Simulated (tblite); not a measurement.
Input of a run (GFN2-xTB geometry optimisation, gas phase (tblite 0.8.0)), started from a force field or distance geometry:
```
{"job": {"kind": "relax", "xc": "GFN2-xTB", "basis": "xTB"}, "charge": 0, "multiplicity": 1}
C      2.602900    -0.515600    -0.122500
C      1.665500    -0.161300     0.759700
O      0.521800    -0.954100     0.926600
Si    -0.790200    -0.483700    -0.163700
N     -2.345800    -0.880000     0.596300
O     -0.572400    -1.372800    -1.603700
Si    -0.578000     1.720100    -0.459100
H      2.518400    -1.375700    -0.747500
H      3.463300     0.133300    -0.184900
H      1.800700     0.711900     1.377900
H     -3.187600    -0.576200     0.044700
H     -2.383600    -0.594600     1.594400
H     -1.160400    -2.152200    -1.581000
H      0.194400     2.251400     0.691900
H      0.150700     1.949900    -1.699300
H     -1.907000     2.308500    -0.399600
```

Output (eV, eV/Å):
```
step      E/eV     max force
  0    -637.30884    2.134
  1    -637.56442    1.424
  2    -637.70513    1.140
  3    -637.75689    0.934
  4    -637.79401    0.466
  5    -637.82302    0.600
  6    -637.84977    0.617
  7    -637.88232    0.522
  8    -637.90412    0.339
  9    -637.92697    0.335
 10    -637.94657    0.383
 11    -637.96382    0.439
 12    -637.98253    0.482
 13    -638.00495    0.367
 14    -638.02899    0.582
 15    -638.05125    0.528
 16    -638.06703    0.245
 17    -638.07833    0.315
 18    -638.09336    0.367
 19    -638.11087    0.480
 20    -638.12518    0.343
 21    -638.13418    0.187
 22    -638.13984    0.166
 23    -638.14446    0.235
 24    -638.14934    0.247
 25    -638.15425    0.169
 26    -638.15919    0.172
 27    -638.16282    0.287
 28    -638.17054    0.382
 29    -638.17672    0.285
 30    -638.18064    0.127
 31    -638.18300    0.113
 32    -638.18577    0.198
 33    -638.18902    0.235
 34    -638.19188    0.163
 35    -638.19378    0.119
 36    -638.19496    0.085
 37    -638.19660    0.130
 38    -638.19843    0.114
 39    -638.20030    0.100
 40    -638.20210    0.128
 41    -638.20408    0.127
 42    -638.20640    0.142
 43    -638.20909    0.136
 44    -638.21185    0.130
 45    -638.21449    0.154
 46    -638.21742    0.178
 47    -638.22137    0.185
 48    -638.22612    0.188
 49    -638.23056    0.193
 50    -638.23385    0.196
 51    -638.23748    0.133
 52    -638.24069    0.118
 53    -638.24298    0.124
 54    -638.24559    0.109
 55    -638.24763    0.144
 56    -638.24995    0.143
 57    -638.25246    0.135
 58    -638.25533    0.173
 59    -638.25879    0.201
 60    -638.26223    0.168
 61    -638.26547    0.123
 62    -638.26665    0.093
 63    -638.26836    0.102
 64    -638.27004    0.123
 65    -638.27131    0.086
 66    -638.27235    0.112
 67    -638.27352    0.093
 68    -638.27512    0.106
 69    -638.27706    0.089
 70    -638.27823    0.078
 71    -638.27944    0.056
 72    -638.28021    0.051
 73    -638.28078    0.052
 74    -638.28116    0.049
 75    -638.28154    0.043
 76    -638.28200    0.045
 77    -638.28250    0.044
 78    -638.28297    0.040
 79    -638.28335    0.045
 80    -638.28367    0.043
 81    -638.28402    0.048
 82    -638.28450    0.049
 83    -638.28516    0.055
 84    -638.28608    0.084
 85    -638.28727    0.099
 86    -638.28855    0.090
 87    -638.28926    0.070
 88    -638.28994    0.073
 89    -638.29033    0.061
 90    -638.29072    0.031
 91    -638.29083    0.028
 92    -638.29098    0.033
 93    -638.29110    0.026
 94    -638.29132    0.030
 95    -638.29157    0.045
 96    -638.29180    0.049
 97    -638.29198    0.040
 98    -638.29214    0.033
 99    -638.29232    0.036
100    -638.29258    0.066
101    -638.29296    0.100
102    -638.29356    0.115
103    -638.29439    0.094
104    -638.29521    0.060
105    -638.29583    0.053
106    -638.29624    0.052
107    -638.29660    0.047
108    -638.29697    0.050
109    -638.29740    0.077
110    -638.29798    0.081
111    -638.29868    0.055
112    -638.29926    0.059
113    -638.29949    0.045
114    -638.29979    0.044
115    -638.30012    0.043
116    -638.30038    0.039
117    -638.30054    0.028
118    -638.30063    0.025
119    -638.30072    0.028
120    -638.30083    0.033
121    -638.30098    0.037
122    -638.30118    0.039
123    -638.30143    0.043
124    -638.30167    0.035
125    -638.30184    0.040
126    -638.30192    0.019
127    -638.30198    0.016
128    -638.30206    0.026
129    -638.30220    0.048
130    -638.30239    0.060
131    -638.30262    0.058
132    -638.30281    0.031
133    -638.30293    0.020
134    -638.30300    0.019
135    -638.30306    0.018
136    -638.30312    0.018
137    -638.30318    0.016
138    -638.30324    0.018
139    -638.30331    0.025
140    -638.30337    0.019
141    -638.30341    0.015
142    -638.30344    0.015
143    -638.30346    0.016
144    -638.30350    0.019
145    -638.30355    0.021
146    -638.30361    0.023
147    -638.30368    0.018
148    -638.30372    0.014
149    -638.30375    0.016
150    -638.30377    0.015
151    -638.30379    0.012
152    -638.30380    0.012
153    -638.30382    0.011
154    -638.30384    0.016
155    -638.30386    0.019
156    -638.30390    0.016
157    -638.30393    0.014
158    -638.30396    0.010
159    -638.30397    0.015
160    -638.30399    0.014
161    -638.30400    0.010
162    -638.30402    0.014
163    -638.30404    0.012
164    -638.30405    0.007
```

Question: Summarise the run.

Answer: The energy falls by 23.0 kcal/mol over 164 L-BFGS steps, the largest force on an atom goes from 2.13 to 0.007 eV/Å, and the atoms move by 0.699 Å rms after alignment. The bond that changes most is O3–Si4 (silyl ether oxygen to oxygen-bound silicon), which shortens by 0.122 Å. Bonds longer at the end by more than 0.005 Å: 5 of 15; shorter: 10. Among the angles that change most is C2–O3–Si4, from 112.4° to 131.3°. Among the dihedrals that turn most is C1–C2–O3–Si4, from -89° to -7°. The energy never rose by more than 1e-5 eV on the way. The first step brought 26 % of the lowering.

Question: What are the final bond lengths?

Answer: C1=C2 1.322 Å, C2–O3 1.340 Å, O3–Si4 1.647 Å, Si4–N5 1.730 Å, Si4–O6 1.631 Å, Si4–Si7 2.295 Å, C1–H8 1.075 Å, C1–H9 1.074 Å, C2–H10 1.085 Å, N5–H11 1.006 Å, N5–H12 1.006 Å, O6–H13 0.956 Å, Si7–H14 1.471 Å, Si7–H15 1.468 Å, Si7–H16 1.471 Å. Numbering counts from 1 in the input's order; the species is `C=CO[Si@](N)(O)[SiH3]`.

Its GFN2-xTB frequencies are all real (lowest 46 cm⁻¹). One conformer, not necessarily the lowest.

These are computed values.

Wall-clock times with 16 atoms in the input: GFN2-xTB harmonic vibrations run, 0.59 s; GFN2-xTB geometry optimisation, 1.2 s. They ran on one thread of Arm Neoverse V1. Each time covers all that its run computed. The hosts were shared with other jobs.
